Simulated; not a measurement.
Which method gave which barrier?

Saddle point of C₂H₁₁AsSi, singlet (C₂H₈Si (C[SiH2]C) + AsH₃ → CH₇AsSi ([CH3][SiH2][AsH2]) + CH₄; bonds formed: Si1–As7, C2–H6; bonds broken: Si1–C2, H6–As7), PBE0-D4/def2-TZVP structure:

```xyz
15
angstrom
Si -0.7081 -0.2222 -0.6189
C 0.8268 -1.4847 0.2512
H -0.5512 -1.1858 -1.7743
H -2.0766 -0.5200 -0.1359
C -0.2139 1.4042 -1.3812
H 0.2223 -0.4386 0.7813
As -0.6246 1.1322 1.8295
H 0.2703 -2.4119 0.1240
H 1.3518 -1.5077 1.2118
H 1.5490 -1.3291 -0.5490
H 0.8532 1.5777 -1.2148
H -0.7605 2.2420 -0.9475
H -0.3830 1.3628 -2.4613
H -0.6181 -0.0218 2.8301
H 0.8626 1.4030 2.0551
```

Basis: def2-TZVPP, with def2-QZVPP for the basis limit; cores frozen in the correlated methods. Filled d shells of the heavier atoms are correlated. The def2 sets are not built for correlating such inner shells, so the correlated values are less sure here. Extrapolation: Hartree–Fock as exp(−7.88 √X), correlation as X^−2.97. Four methods, as single points on the PBE0-D4 structures, gave these electronic barriers from the start structure: 50.25, 60.35, 71.49, 86.71 kcal/mol.

(1) The methods were, in alphabetical order, BHLYP-D4, HF, r2SCAN-D4, SPW92. Which gave which? (A judgement: the text doesn't fix the answer.)

No T1 diagnostic of these runs exceeds 0.012.

## Answers

(1) Computed: SPW92 50.25; r2SCAN-D4 60.35; BHLYP-D4 71.49; HF 86.71 kcal/mol. For comparison, CCSD(T) at an estimated basis limit (MP2 extrapolated from triple and quadruple zeta, plus CCSD(T) − MP2 in triple zeta) gives 65.99 kcal/mol.

Labels in which every atom is bracketed show which atoms are joined, not bond orders.

For scale, one of the runs: CCSD(T)/def2-TZVPP, 306 basis functions, launched by `dft run in.yaml --threads 8 --pin off --events-out ev --progress --plain --max-ram 19148MiB`. Time: 4.9 min of wall clock on 8 CPU threads of an Arm Neoverse V2; the host was shared. Peak host memory: 10 GiB.
